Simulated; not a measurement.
Values are calculated unless marked as measured or tabulated.
Nd V, 56 electrons, occupied as [Kr] 4d10 4f2 5p6 6p2 (not the ground configuration). Code: a radial shooting solver on a logarithmic mesh with Libxc functionals. Model: scalar-relativistic Kohn-Sham, exchange-only PBE, spin-polarised, spherical densities, finite nucleus; open shells are filled with parallel spins first (spin-orbit coupling, left out, can overturn this in heavy ions); Fermi nuclear charge, rms radius 4.9123 fm.

Radial electron density D(r) = 4 pi r^2 rho(r):

```
   r/bohr * D(r) (the largest magnitude, 105, reaches the edge; | marks zero)
 0.003187 |         *
  0.00371 |            *
 0.004319 |               *
 0.004988 |                  *
 0.005807 |                     *
 0.006707 |                         *
 0.007808 |                             *
  0.00909 |                                *
   0.0105 |                                    *
  0.01222 |                                      *
  0.01411 |                                        *
  0.01643 |                                         *
  0.01913 |                                        *
  0.02209 |                                       *
  0.02572 |                                     *
   0.0297 |                                    *
  0.03457 |                                    *
  0.04025 |                                      *
  0.04648 |                                          *
  0.05412 |                                                *
   0.0625 |                                                    *
  0.07276 |                                                      *
   0.0847 |                                                    *
  0.09782 |                                                *
   0.1139 |                                          *
   0.1326 |                                        *
   0.1531 |                                         *
   0.1782 |                                             *
   0.2058 |                                               *
   0.2396 |                                           *
    0.279 |                                  *
   0.3222 |                        *
   0.3751 |                  *
   0.4332 |                 *
   0.5043 |                   *
   0.5871 |                    *
    0.678 |                 *
   0.7893 |            *
   0.9115 |        *
    1.061 |     *
    1.235 |    *
    1.427 |   *
    1.661 |  *
    1.918 | *
    2.233 |*
      2.6 |*
    3.002 |*
    3.495 *
    4.036 *
    4.699 *
    5.471 *
    6.318 *
    7.355 *
    8.494 *
```

D(r) has 4 maxima, at r = 0.0164, 0.0728, 0.204, 0.564 bohr, and minima at 0.0317, 0.135, 0.410 bohr, inside which lie 1.96, 11.16, 29.01 electrons.

Cost: the run behind this took 0.21 s on one thread (processor not recorded).
